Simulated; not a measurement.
Reactions of CH7BOSSi (`CSB[SiH2]O`).

Isolated molecules relaxed with PBE0-D4/def2-TZVP; ΔE leaves out vibrations. CCSD(T)/CBS is the MP2 limit (def2-TZVPP, def2-QZVPP) plus CCSD(T) − MP2 in def2-TZVPP, frozen cores. This one scheme is used for every species. Functionals use def2-TZVPP. B3LYP here is the variant with VWN-RPA as its local correlation; programs differ in this. For Ge outer-core shells are correlated without core-valence functions, which leaves a few kJ/mol of doubt a bond. Scalar relativity is left out up to krypton. One conformer a species, not always the lowest.

```tsv
reaction	B2PLYP (eV)	PBE0-D4 (eV)	B3LYP-D4 (eV)
`CSB[SiH2]O` + H₂S → `CSBS` + silanol	-0.91	-0.84	-0.86
`CSB[SiH2]O` + `Cl[CH2][GeH3]` → `CS[BH][GeH3]` + `O[SiH2]CCl`	-0.37	-0.36	-0.37
`CSB[SiH2]O` + `O=CO[SiH2][SiH3]` → `O=CO[SiH2][SiH2]O` + `CSB[SiH3]`	-0.11	-0.12	-0.12
`CSB[SiH2]O` + silanol → `O[SiH2]BO[SiH3]` + CH₃SH	-0.19	-0.07	-0.19
`CSB[SiH2]O` + H₂ → `BSC` + silanol	-0.41	-0.26	-0.33
`CSB[SiH2]O` → `BSC` + `O[SiH]`	1.65	1.91	1.69
`CSB[SiH2]O` + `C=N[SiH2]Cl` → `C=N[SiH2][SiH2]O` + `CSBCl`	0.24	0.19	0.23
`CSB[SiH2]O` + `F[Si](S)(Cl)Cl` → `O[SiH2]S[Si](F)(Cl)Cl` + `BSC`	-0.95	-0.94	-0.97
`CSB[SiH2]O` + CH₄ → `CB[SiH2]O` + CH₃SH	1.25	1.27	1.26
`CSB[SiH2]O` → `BO[SiH2]SC`	-1.18	-1.03	-1.17
```

(1) Give the CCSD(T)/CBS values in the same order. (An estimate is asked.)

Largest T1 diagnostic: 0.016, for `O[SiH]`.

Results:

(1) The program gave: -0.86, -0.38, -0.10, -0.14, -0.32, 1.76, 0.27, -0.97, 1.25, -1.15 eV.

Wall-clock times of runs on species here (2 to 12 atoms): PBE0-D4/def2-TZVPP single point (23 runs), 0.05 to 10 s each on 2 to 4 threads, plus one NVIDIA H100 GPU for 2 of the runs; PBE0-D4/def2-TZVP vibrational analysis (17 runs), 0.15 s to 3.9 min each on 2 to 4 threads. They ran on various AMD EPYC, Arm Neoverse and Intel Xeon processors (where recorded). Some hosts and some GPUs were shared, so the times are rough. The program was a development build.
